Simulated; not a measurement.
Species: Pt V. Configuration: [Kr] 4d10 4f14 5s2 5p5 5d6 6s1 (not the ground configuration). Method: Dirac Kohn-Sham, PBEsol, spin-unpolarised, spherical densities, point nucleus; open shells are shared between the two j in proportion to 2j + 1; computed with a radial shooting solver on a logarithmic mesh with Libxc functionals.

Spin-orbit splittings of the eigenvalues, e(l+1/2) - e(l-1/2), with zeta = 2 splitting/(2l+1) and mean radii in bohr:

shell  occ.  splitting (eV)  zeta (eV)  <r> j=l-1/2  <r> j=l+1/2
2p        6            1728       1152      0.05907      0.06750
3p        6           379.9      253.3       0.1768       0.1923
3d       10           81.90      32.76       0.1676       0.1724
4p        6           90.59      60.39       0.4179       0.4518
4d       10           16.85      6.741       0.4616       0.4728
4f       14           3.473     0.9923       0.5101       0.5171
5p        5           15.91      10.61        1.011        1.099
5d        6           1.931     0.7723        1.370        1.406
6p        0           2.759      1.840        2.431        2.604

The calculation behind this took 0.21 s of wall time on one thread (processor not recorded).
